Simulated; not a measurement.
Reactions of `[F][Ga]([SH])[Br]`.

Program: an electronic-structure code. Geometries: PBE0-D4/def2-TZVP. ΔE: electronic, gas phase. CCSD(T)/CBS is the MP2 limit (def2-TZVPP, def2-QZVPP) plus CCSD(T) − MP2 in def2-TZVPP, frozen cores. This one scheme is used for every species. DFT in def2-TZVPP. For Br, Ga, Mg outer-core shells are correlated without core-valence functions, which leaves a few kJ/mol of doubt a bond. Scalar relativity is left out up to krypton. Each species was taken in one conformer, which may not be the lowest.

| reaction | B2PLYP (eV) | LDA (SPW92) (eV) |
| --- | --- | --- |
| `[F][Ga]([SH])[Br]` + H₂S → `[F][Ga]([SH])[SH]` + HBr | 0.37 | 0.28 |
| `[F][Ga]([SH])[Br]` + CH₃OH → `C[O][Ga]([F])[SH]` + HBr | 0.72 | 0.69 |
| `[F][Ga]([SH])[Br]` + `C=C(F)[SiH3]` → `[F][GaH][Br]` + `C=C(F)[SiH2]S` | 0.30 | 0.23 |
| `[F][Ga]([SH])[Br]` + `CNBBr` → `[SH][Ga]([Br])[Br]` + `CNBF` | -0.98 | -0.99 |
| `[F][Ga]([SH])[Br]` + HBr → `[F][Ga]([Br])[Br]` + H₂S | -0.31 | -0.21 |
| `[F][Ga]([SH])[Br]` + CH₄ → `[CH3][Ga]([SH])[Br]` + H–F | 0.95 | 0.76 |
| `[F][Ga]([SH])[Br]` + `CO[SiH](F)[SiH3]` → `C[O][Ga]([SH])[Br]` + `F[SiH](F)[SiH3]` | -0.11 | -0.13 |
| `[F][Ga]([SH])[Br]` + H₂O → `[OH][Ga]([SH])[Br]` + H–F | 0.32 | 0.27 |
| `[F][Ga]([SH])[Br]` + `C[O][Mg][F]` → `[F][Ga]([F])[SH]` + `C[O][Mg][Br]` | 0.13 | 0.17 |
| `[F][Ga]([SH])[Br]` + CH₃OH → `C[O][Ga]([SH])[Br]` + H–F | 0.29 | 0.20 |

Task: Give the CCSD(T)/CBS values in the same order. (Estimate.)

Result: The calculation gave: 0.35, 0.73, 0.29, -0.97, -0.29, 0.77, -0.16, 0.26, 0.18, 0.18 eV.

Largest T1 diagnostic: 0.014, for `[F][Ga]([F])[SH]`.

Wall times of runs on species here (2 to 12 atoms): PBE0-D4/def2-TZVPP single point (24 runs), 0.15 to 7.5 s each on 2 to 4 threads; PBE0-D4/def2-TZVP vibrational analysis (24 runs), 0.8 s to 2.8 min each on 2 to 4 threads, plus one NVIDIA H100 GPU for 2 of the runs. They ran on various AMD EPYC, Arm Neoverse and Intel Xeon processors (where recorded). Some hosts and some GPUs were shared with other jobs. The program was a development build.
